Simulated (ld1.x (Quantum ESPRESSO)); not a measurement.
# hafnium (Hf): PAW pseudisation with LDA (PZ), scalar-relativistic reference atom.

Input for ld1.x (Quantum ESPRESSO) 7.5:

```
&input
   title='Hf', zed=72., rel=1, dft='PZ', iswitch=3,
   config='[Xe] 4f14 5d2 6s2 6p0',
   nld=3, rlderiv=2.85, eminld=-7.0, emaxld=5.0, deld=0.02
 /
 &inputp
   pseudotype=3, lpaw=.true., tm=.true., lloc=-2, rcloc=2.45,
   nlcc=.true., new_core_ps=.true., rcore=0.85,
   which_augfun='BESSEL', rmatch_augfun=1.30,
   file_pseudopw='Hf.UPF', file_wfcaegen='ae.wfc', file_wfcncgen='nc.wfc', file_beta='beta', file_chi='chi', file_wfcusgen='us.wfc'
 /
6
5S  1  0   2.00   0.00  1.45  1.70  0.0
6S  2  0   2.00   0.00  1.45  1.70  0.0
5P  2  1   6.00   0.00  1.90  2.15  0.0
6P  3  1   0.00   0.00  1.90  2.15  0.0
5D  3  2   2.00   0.00  1.95  2.60  0.0
5D  3  2   0.00   0.85  1.95  2.60  0.0
 &test
   configts(1)='5s2 5p6 5d2 6s2 6p0'
 /
```

Command:

```bash
ld1.x < Hf.in > Hf.out
```

Output (shortened: banner, matrices, multipoles, cross overlaps and the repeated all-electron block are left out):

```
Program LD1 v.7.5
     --------------------------- All-electron run ----------------------------

     Hf
     scalar relativistic calculation

     atomic number is 72.00
     dft =PZ   lsd =0 sic =0 latt =0  beta=0.20 tr2=1.0E-14
     Exchange-correlation= PZ
                           (   1   1   0   0   0   0   0)
     mesh =1271 r(mesh) =  99.31870 a.u. xmin = -7.00 dx = 0.01250
     1 Ry =  13.60569312 eV, c = 137.03599908

     n l     nl                  e(Ry)          e(Ha)          e(eV)
     1 0     1S 1( 2.00)     -4794.4780     -2397.2390    -65232.1967
     2 0     2S 1( 2.00)      -820.0308      -410.0154    -11157.0871
     2 1     2P 1( 6.00)      -720.3082      -360.1541     -9800.2927
     3 0     3S 1( 2.00)      -186.8054       -93.4027     -2541.6176
     3 1     3P 1( 6.00)      -157.0189       -78.5095     -2136.3510
     4 0     4S 1( 2.00)       -37.5853       -18.7926      -511.3736
     4 1     4P 1( 6.00)       -27.8086       -13.9043      -378.3558
     3 2     3D 1(10.00)      -121.7044       -60.8522     -1655.8734
     5 0     5S 1( 2.00)        -4.9368        -2.4684       -67.1680
     5 1     5P 1( 6.00)        -2.6246        -1.3123       -35.7094
     4 2     4D 1(10.00)       -15.1749        -7.5875      -206.4657
     4 3     4F 1(14.00)        -1.2519        -0.6259       -17.0323
     5 2     5D 1( 2.00)        -0.2111        -0.1056        -2.8727
     6 0     6S 1( 2.00)        -0.3872        -0.1936        -5.2686
     6 1     6P 1( 0.00)        -0.1080        -0.0540        -1.4690

     final scf error:  4.8E-16 reached in  24 iterations

     Etot =  -30138.409397 Ry,  -15069.204699 Ha, -410053.949474 eV

     Ekin =   33018.532914 Ry,   16509.266457 Ha,  449240.026205 eV
     Encl =  -74371.902231 Ry,  -37185.951116 Ha,-1011881.278731 eV
     Eh   =   11812.103472 Ry,    5906.051736 Ha,  160711.854978 eV
     Exc  =    -597.143553 Ry,    -298.571776 Ha,   -8124.551926 eV

     normalization and overlap integrals

     s(1S/1S) =  1.000000  <r> =   0.0190  <r2> =    0.0005  r(max) =   0.0120
     s(2S/2S) =  1.000000  <r> =   0.0804  <r2> =    0.0076  r(max) =   0.0679
     s(2P/2P) =  1.000000  <r> =   0.0717  <r2> =    0.0063  r(max) =   0.0556
     s(3S/3S) =  1.000000  <r> =   0.2088  <r2> =    0.0499  r(max) =   0.1917
     s(3P/3P) =  1.000000  <r> =   0.2087  <r2> =    0.0505  r(max) =   0.1893
     s(4S/4S) =  1.000000  <r> =   0.4685  <r2> =    0.2479  r(max) =   0.4375
     s(4P/4P) =  1.000000  <r> =   0.4979  <r2> =    0.2822  r(max) =   0.4599
     s(3D/3D) =  1.000000  <r> =   0.1890  <r2> =    0.0419  r(max) =   0.1550
     s(5S/5S) =  1.000000  <r> =   1.1343  <r2> =    1.4489  r(max) =   1.0109
     s(5P/5P) =  1.000000  <r> =   1.3431  <r2> =    2.0542  r(max) =   1.1599
     s(4D/4D) =  1.000000  <r> =   0.5354  <r2> =    0.3327  r(max) =   0.4716
     s(4F/4F) =  1.000000  <r> =   0.6772  <r2> =    0.5954  r(max) =   0.4542
     s(5D/5D) =  1.000000  <r> =   2.4926  <r2> =    7.7805  r(max) =   1.7089
     s(6S/6S) =  1.000000  <r> =   3.4238  <r2> =   13.3774  r(max) =   2.8888
     s(6P/6P) =  1.000000  <r> =   5.0253  <r2> =   29.3667  r(max) =   4.0484

     ------------------------ End of All-electron run ------------------------

     --------------------- Generating PAW atomic setup --------------------

      Generating local potential from pseudized AE potential:
      Matching radius rcloc =   2.4500
      Enforcing V''(0)=0 (lloc=-2)

      Local pseudo, rcloc= 2.456 Estimated cut-off energy=     5.36 Ry

      Computing core charge for nlcc:

       r > 0.86 : true rho core
      Core charge pseudized with two Bessel functions
      Integrated core pseudo-charge :  30.61
      Wfc-us  5S rcutus= 1.688  Estimated cut-off energy=    18.96 Ry
      Wfc-us  6S rcutus= 1.688  Estimated cut-off energy=    37.28 Ry
      Wfc-us  5P rcutus= 2.167  Estimated cut-off energy=    18.23 Ry
      Wfc-us  6P rcutus= 2.167  Estimated cut-off energy=    33.83 Ry
      Wfc-us  5D rcutus= 2.581  Estimated cut-off energy=    17.19 Ry
      Wfc-us  5D rcutus= 2.581  Estimated cut-off energy=    26.99 Ry

     Required augmentation: BESSEL   radius:    1.300000
     Suggested rho cutoff for augmentation:  57.47 Ry

     Estimated PAW energy = -677.639604 Ryd

     ------------------- End of pseudopotential generation -------------------

     Computing logarithmic derivative in   2.83517
     Computing logarithmic derivative in   2.83517
     Computing the partial wave expansion
     R is outside the sphere for l=    0 j= 0.00
     R is outside the sphere for l=    0 j= 0.00
     R is outside the sphere for l=    1 j= 0.00
     R is outside the sphere for l=    1 j= 0.00
     R is outside the sphere for l=    2 j= 0.00
     R is outside the sphere for l=    2 j= 0.00

     ---------------------- Testing the pseudopotential ----------------------

     Hf
     scalar relativistic calculation

     atomic number is 72.00   valence charge is 12.00
     dft = SLA  PZ   NOGX NOGC   lsd =0 sic =0 latt =0  beta=0.20 tr2=1.0E-14
     mesh =1271 r(mesh) =  99.31870 xmin = -7.00 dx = 0.01250

     n l     nl             e AE (Ry)        e PS (Ry)    De AE-PS (Ry)
     1 0     5S   1( 2.00)       -4.93676       -4.93670       -0.00006
     2 1     5P   1( 6.00)       -2.62460       -2.62454       -0.00005
     3 2     5D   1( 2.00)       -0.21114       -0.21112       -0.00002
     2 0     6S   1( 2.00)       -0.38723       -0.38723       -0.00000
     3 1     6P   1( 0.00)       -0.10797       -0.10797        0.00000

     eps = 6.8E-16  iter =  6

     Etot =  -30138.409397 Ry,  -15069.204699 Ha, -410053.949474 eV
     Etotps =  -677.639611 Ry,    -338.819805 Ha,   -9219.756592 eV

     Ekin =     201.255140 Ry,     100.627570 Ha,    2738.215672 eV
     Encl =    -356.948806 Ry,    -178.474403 Ha,   -4856.535909 eV
     Ehrt =      75.197889 Ry,      37.598944 Ha,    1023.119401 eV
     Ecxc =    -597.143834 Ry,    -298.571917 Ha,   -8124.555757 eV
     (Ecc =    -109.091934 Ry,     -54.545967 Ha,   -1484.271375 eV)

     ---------------------- End of pseudopotential test ----------------------
```

Generation and configuration tests took about 3.7 s on one core of a shared server CPU.

Transferability test of the new file with ld1.x, input:

```
&input
   title='Hf', zed=72., rel=1, dft='PZ', iswitch=2,
   config='[Xe] 4f14 5d2 6s2 6p0'
 /
 &test
   file_pseudo='Hf.UPF', nconf=10,
   configts(1)='5s2 5p6 5d2 6s2 6p0',
   configts(2)='5s2 5p6 5d2 6s1 6p0',
   configts(3)='5s2 5p6 5d2 6s0 6p0',
   configts(4)='5s2 5p6 5d1 6s0 6p0',
   configts(5)='5s2 5p6 5d0 6s0 6p0',
   configts(6)='5s2 5p5 5d2 6s2 6p0',
   configts(7)='5s2 5p6 5d1 6s2 6p0',
   configts(8)='5s2 5p6 5d2 6s1 6p1',
   configts(9)='5s2 5p6 5d2 6s2 6p0', lsdts(9)=1,
   configts(10)='5s2 5p6 5d2 6s1 6p0', lsdts(10)=1
 /
```

```bash
ld1.x < Hf.test.in > Hf.test.out
```

Pseudopotential blocks of its output, shortened (energy terms left out; the distinct warnings before each block abridged to one line each):

```
     ---------------------- Testing the pseudopotential ----------------------

     n l     nl             e AE (Ry)        e PS (Ry)    De AE-PS (Ry)
     1 0     5S   1( 2.00)       -4.93676       -4.93670       -0.00006
     2 1     5P   1( 6.00)       -2.62460       -2.62454       -0.00005
     3 2     5D   1( 2.00)       -0.21114       -0.21112       -0.00002
     2 0     6S   1( 2.00)       -0.38723       -0.38723       -0.00000
     3 1     6P   1( 0.00)       -0.10797       -0.10797        0.00000

     eps = 6.8E-16  iter =  6

     Etot =  -30138.409397 Ry,  -15069.204699 Ha, -410053.949474 eV
     Etotps =  -677.639611 Ry,    -338.819805 Ha,   -9219.756592 eV

     ---------------------- End of pseudopotential test ----------------------

          ---------------------- Testing the pseudopotential ----------------------

     n l     nl             e AE (Ry)        e PS (Ry)    De AE-PS (Ry)
     1 0     5S   1( 2.00)       -5.45345       -5.45419        0.00075
     2 1     5P   1( 6.00)       -3.14122       -3.14180        0.00058
     3 2     5D   1( 2.00)       -0.69706       -0.69729        0.00023
     2 0     6S   1( 1.00)       -0.82771       -0.82781        0.00010
     3 1     6P   1( 0.00)       -0.47939       -0.47950        0.00010

     eps = 8.4E-15  iter = 13

     Etot =  -30137.806834 Ry,  -15068.903417 Ha, -410045.751188 eV
     Etotps =  -677.036811 Ry,    -338.518405 Ha,   -9211.555083 eV
     dEtot_ae =       0.602563 Ry
     dEtot_ps =       0.602800 Ry,   Delta E=      -0.000237 Ry

     ---------------------- End of pseudopotential test ----------------------

          ---------------------- Testing the pseudopotential ----------------------

     n l     nl             e AE (Ry)        e PS (Ry)    De AE-PS (Ry)
     1 0     5S   1( 2.00)       -6.05513       -6.05895        0.00383
     2 1     5P   1( 6.00)       -3.74035       -3.74332        0.00297
     3 2     5D   1( 2.00)       -1.25073       -1.25207        0.00135
     2 0     6S   1( 0.00)       -1.30828       -1.30897        0.00069
     3 1     6P   1( 0.00)       -0.89133       -0.89201        0.00068

     eps = 5.2E-15  iter =  9

     Etot =  -30136.740928 Ry,  -15068.370464 Ha, -410031.248794 eV
     Etotps =  -675.970234 Ry,    -337.985117 Ha,   -9197.043560 eV
     dEtot_ae =       1.668469 Ry
     dEtot_ps =       1.669377 Ry,   Delta E=      -0.000908 Ry

     ---------------------- End of pseudopotential test ----------------------

          Warning: n=1, l=0 expected 0 nodes, found 1
     ---------------------- Testing the pseudopotential ----------------------

     n l     nl             e AE (Ry)        e PS (Ry)    De AE-PS (Ry)
     1 0     5S   1( 2.00)       -6.95108       -6.97019        0.01910  !
     2 1     5P   1( 6.00)       -4.61533       -4.63024        0.01492  !
     3 2     5D   1( 1.00)       -2.01572       -2.02334        0.00761  !
     2 0     6S   1( 0.00)       -1.91984       -1.92418        0.00434
     3 1     6P   1( 0.00)       -1.41460       -1.41954        0.00494

     eps = 2.8E-15  iter = 10

     Etot =  -30135.116480 Ry,  -15067.558240 Ha, -410009.147058 eV
     Etotps =  -674.341452 Ry,    -337.170726 Ha,   -9174.882853 eV
     dEtot_ae =       3.292917 Ry
     dEtot_ps =       3.298159 Ry,   Delta E=      -0.005242 Ry

     ---------------------- End of pseudopotential test ----------------------

          ---------------------- Testing the pseudopotential ----------------------

     n l     nl             e AE (Ry)        e PS (Ry)    De AE-PS (Ry)
     1 0     5S   1( 2.00)       -7.95251       -7.99416        0.04165  !
     2 1     5P   1( 6.00)       -5.58761       -5.62096        0.03334  !
     3 2     5D   1( 0.00)       -2.86914       -2.88870        0.01956  !
     2 0     6S   1( 0.00)       -2.58170       -2.59668        0.01498  !
     3 1     6P   1( 0.00)       -1.98662       -2.00802        0.02139  !

     eps = 9.9E-15  iter = 11

     Etot =  -30132.680908 Ry,  -15066.340454 Ha, -409976.009403 eV
     Etotps =  -671.892318 Ry,    -335.946159 Ha,   -9141.560689 eV
     dEtot_ae =       5.728490 Ry
     dEtot_ps =       5.747293 Ry,   Delta E=      -0.018803 Ry

     ---------------------- End of pseudopotential test ----------------------

          ---------------------- Testing the pseudopotential ----------------------

     n l     nl             e AE (Ry)        e PS (Ry)    De AE-PS (Ry)
     1 0     5S   1( 2.00)       -5.82323       -5.85180        0.02857  !
     2 1     5P   1( 5.00)       -3.47081       -3.49096        0.02015  !
     3 2     5D   1( 2.00)       -0.89459       -0.90060        0.00601  !
     2 0     6S   1( 2.00)       -0.92331       -0.92486        0.00155
     3 1     6P   1( 0.00)       -0.53448       -0.53652        0.00204

     eps = 1.1E-15  iter = 17

     Etot =  -30135.379899 Ry,  -15067.689949 Ha, -410012.731045 eV
     Etotps =  -674.597382 Ry,    -337.298691 Ha,   -9178.364954 eV
     dEtot_ae =       3.029499 Ry
     dEtot_ps =       3.042229 Ry,   Delta E=      -0.012731 Ry

     ---------------------- End of pseudopotential test ----------------------

          ---------------------- Testing the pseudopotential ----------------------

     n l     nl             e AE (Ry)        e PS (Ry)    De AE-PS (Ry)
     1 0     5S   1( 2.00)       -5.62683       -5.63368        0.00685  !
     2 1     5P   1( 6.00)       -3.30295       -3.30810        0.00515  !
     3 2     5D   1( 1.00)       -0.80474       -0.80662        0.00189
     2 0     6S   1( 2.00)       -0.88869       -0.88928        0.00059
     3 1     6P   1( 0.00)       -0.51785       -0.51839        0.00054

     eps = 2.7E-15  iter = 14

     Etot =  -30137.914757 Ry,  -15068.957379 Ha, -410047.219552 eV
     Etotps =  -677.144324 Ry,    -338.572162 Ha,   -9213.017872 eV
     dEtot_ae =       0.494640 Ry
     dEtot_ps =       0.495287 Ry,   Delta E=      -0.000647 Ry

     ---------------------- End of pseudopotential test ----------------------

          ---------------------- Testing the pseudopotential ----------------------

     n l     nl             e AE (Ry)        e PS (Ry)    De AE-PS (Ry)
     1 0     5S   1( 2.00)       -5.04594       -5.04563       -0.00031
     2 1     5P   1( 6.00)       -2.73311       -2.73294       -0.00017
     3 2     5D   1( 2.00)       -0.30062       -0.30054       -0.00009
     2 0     6S   1( 1.00)       -0.45556       -0.45547       -0.00009
     3 1     6P   1( 1.00)       -0.15873       -0.15880        0.00008

     eps = 1.8E-15  iter = 19

     Etot =  -30138.121811 Ry,  -15069.060906 Ha, -410050.036665 eV
     Etotps =  -677.352012 Ry,    -338.676006 Ha,   -9215.843612 eV
     dEtot_ae =       0.287586 Ry
     dEtot_ps =       0.287599 Ry,   Delta E=      -0.000013 Ry

     ---------------------- End of pseudopotential test ----------------------

          ---------------------- Testing the pseudopotential ----------------------

     n l     nl             e AE (Ry)        e PS (Ry)    De AE-PS (Ry)
     1 0     5S   1( 1.00)       -4.94660       -4.94632       -0.00029
     2 1     5P   1( 3.00)       -2.64163       -2.64123       -0.00040
     3 2     5D   1( 2.00)       -0.23595       -0.23570       -0.00025
     2 0     6S   1( 1.00)       -0.40699       -0.40696       -0.00004
     3 1     6P   1( 0.00)       -0.11727       -0.11729        0.00001
     1 0     5S   2( 1.00)       -4.90729       -4.90764        0.00035
     2 1     5P   2( 3.00)       -2.58798       -2.58853        0.00055
     3 2     5D   2( 0.00)       -0.17093       -0.17140        0.00047
     2 0     6S   2( 1.00)       -0.35673       -0.35692        0.00018
     3 1     6P   2( 0.00)       -0.09352       -0.09356        0.00005

     eps = 3.2E-15  iter = 12

     Etot =  -30138.441789 Ry,  -15069.220895 Ha, -410054.390187 eV
     Etotps =  -677.671659 Ry,    -338.835829 Ha,   -9220.192624 eV
     dEtot_ae =      -0.032392 Ry
     dEtot_ps =      -0.032048 Ry,   Delta E=      -0.000344 Ry

     ---------------------- End of pseudopotential test ----------------------

          ---------------------- Testing the pseudopotential ----------------------

     n l     nl             e AE (Ry)        e PS (Ry)    De AE-PS (Ry)
     1 0     5S   1( 1.00)       -5.46711       -5.46811        0.00100
     2 1     5P   1( 3.00)       -3.16399       -3.16455        0.00056
     3 2     5D   1( 2.00)       -0.73777       -0.73781        0.00004
     2 0     6S   1( 1.00)       -0.86934       -0.86939        0.00005
     3 1     6P   1( 0.00)       -0.50773       -0.50784        0.00011
     1 0     5S   2( 1.00)       -5.41924       -5.42096        0.00172
     2 1     5P   2( 3.00)       -3.09612       -3.09784        0.00172
     3 2     5D   2( 0.00)       -0.62007       -0.62141        0.00135
     2 0     6S   2( 0.00)       -0.73760       -0.73856        0.00096
     3 1     6P   2( 0.00)       -0.40855       -0.40927        0.00072

     eps = 2.9E-16  iter = 13

     Etot =  -30137.890292 Ry,  -15068.945146 Ha, -410046.886691 eV
     Etotps =  -677.119628 Ry,    -338.559814 Ha,   -9212.681863 eV
     dEtot_ae =       0.519105 Ry
     dEtot_ps =       0.519983 Ry,   Delta E=      -0.000878 Ry

     ---------------------- End of pseudopotential test ----------------------
```
